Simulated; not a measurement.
Consider the ligand exchange at a B–C bond: `CC(F)[BH][AlH2]` + CH₃NH₂ → `CN[BH][AlH2]` + `CCF`.

Program: an electronic-structure code. Geometries: PBE0-D4/def2-TZVP. ΔE: electronic, gas phase. CBS: MP2 limit from def2 TZ/QZ plus the TZ coupled-cluster correction, frozen cores. Functionals use def2-TZVPP. Each species was taken in one conformer, which may not be the lowest. Close contacts that the SMILES don't draw, and that count in the energies: Al···F 2.07 Å in `CC(F)[BH][AlH2]`.

Problem. Is it downhill or uphill in electronic energy at CCSD(T)/CBS, and by how much? (An estimate is asked.)

Solution. The program gave: Downhill: ΔE = -132.1 kJ/mol.

Problem. What do these levels give: r2SCAN0-D4, ωB97X-V, PBE-QIDH, revPBE, MP2/def2-TZVPP, CCSD/CBS(def2)? (Estimate.)

Solution. The calculation gave: r2SCAN0-D4 -130.7, ωB97X-V -129.5, PBE-QIDH -137.7, revPBE -138.6, MP2/def2-TZVPP -139.4, CCSD/CBS(def2) -132.6 kJ/mol.

Largest T1 diagnostic among the species: 0.014.

Leaving LDA and LC-ωPBE aside and taking each functional with its dispersion term where it has one, the values, not all of them listed here, spread over 12.8 kJ/mol, from B2PLYP to r2SCAN-D4. At CCSD(T), def2-SVP lies −11.6 kJ/mol from the extrapolated value and def2-TZVPP −4.1 kJ/mol. From r2SCAN to r2SCAN0 (25 % exact exchange), in def2-TZVPP and without D4, ΔE moves by −4.3 kJ/mol.

Wall times of runs on species here (7 to 12 atoms): CCSD(T)/def2-SVP single point (4 runs), 0.6 to 5.5 s each; PBE0-D4/def2-TZVP vibrational analysis (4 runs), 25 s to 3.3 min each. They ran on 2 to 4 threads of AMD EPYC 7R13 or Arm Neoverse V1 (where recorded). Some hosts were shared with other jobs. The program was a development build.
